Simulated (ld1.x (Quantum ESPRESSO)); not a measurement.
## Pseudopotential generation for plutonium: TM, LDA (PZ), scalar-relativistic.

- Element: Pu (Z = 94)
- Generator: ld1.x (Quantum ESPRESSO) 7.5
- Type: norm-conserving Troullier–Martins (Kleinman–Bylander form)
- Functional: LDA (PZ)
- Relativity: scalar-relativistic
- Frozen core: [Xe] 4f14 5d10
- Valence charge: 16
- Reference configuration: 5f6 6s2 6p6 6d0 7s2 7p0
- Partial waves: 6s (bound): rc 1.35 bohr; 6p (bound): rc 1.65 bohr; 6d (bound, empty): rc 2.80 bohr; 5f (bound): rc 1.40 bohr
- Local potential: all-electron potential smoothed inside 1.95 bohr (lloc = -1)
- Core correction: Bessel-smoothed model core, default radius (core density twice the valence density)

Occupied shells without a wave of their own: 7s. They enter only through the test configuration that unscreens the potential, and ld1.x also counts them in the model core charge.

Poles of the logarithmic derivatives, all-electron (AE) and pseudo (PS). s: poles at -3.6, 2.3 (AE) and -3.6, 2.2, 4.2 (PS) Ry. p: poles at -1.4, 4.1 (AE) and -1.4, 3.6 (PS) Ry. d: poles at 0.9 (AE) and 0.9 (PS) Ry. f: poles at -0.1, 3.9 (AE) and -0.1, 4.1 (PS) Ry. Test radius 3.04 bohr.

* Cutoffs needed: 120 Ry and 140 Ry (the cutoffs (Ry, on a coarse ladder) from which the occupation-weighted sum of valence levels, in a spherical-Bessel basis at the reference potential, stays within 10 and 1 mRy of its value at 400 Ry)
* Ghost test: no extra level below or beside the all-electron valence levels (s, p, d, f tested) (spherical-Bessel basis up to 400 Ry, 20 bohr box)
* Largest excitation error: -967 meV (all-electron minus pseudo) for 5f5 6s2 6p6 6d0 7s0 7p0, out of 7 test configurations

ld1.x takes every shell without a wave as core, so the model core holds the 7s electrons as well and exchange and correlation see them twice. This cancels in the reference configuration, but the file is broken for other ones, and its errors say nothing about a proper core correction.

The calculation behind this took 3.8 s (wall time) on one thread (processor not recorded).
